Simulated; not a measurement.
Results of a calculation; reference values are marked as such.
Q: Am LVII, configuration [Kr] 4d3. Code: a radial shooting solver on a logarithmic mesh with Libxc functionals. Model: Dirac Kohn-Sham, PBE, spin-unpolarised, spherical densities, finite nucleus; open shells fill j = l - 1/2 first; Fermi nuclear charge, rms radius 5.9048 fm. Some entries of the table are withheld. Estimate them.

orbital,occ.,eigenvalue (eV),<r^2> (bohr^2)
1s1/2,2,-128171.8,0.0002392
2s1/2,2,-26736.04,0.003497
2p1/2,2,-25949.94,0.002388
2p3/2,4,-21451.05,0.003544
3s1/2,2,-9014.620,0.02215
3p1/2,2,(1),(2)
3p3/2,4,(3),(4)
3d3/2,4,-7036.064,0.01888
3d5/2,6,-6819.711,0.02036
4s1/2,2,(5),0.08834
4p1/2,2,-4044.792,0.08582
4p3/2,4,-3688.510,0.1030
4d3/2,3,-3446.105,0.09511
4d5/2,0,-3374.055,0.09971
5s1/2,0,-2418.635,0.2562
5p1/2,0,(6),0.2566
5p3/2,0,(7),0.2949

A: 
(1) 3p1/2 eigenvalue (eV): -8660.598
(2) 3p1/2 <r^2> (bohr^2): 0.01976
(3) 3p3/2 eigenvalue (eV): -7585.049
(4) 3p3/2 <r^2> (bohr^2): 0.02541
(5) 4s1/2 eigenvalue (eV): -4204.027
(6) 5p1/2 eigenvalue (eV): -2341.163
(7) 5p3/2 eigenvalue (eV): -2184.569

Cost: the calculation behind this took 0.09 s of wall time on one thread (processor not recorded).
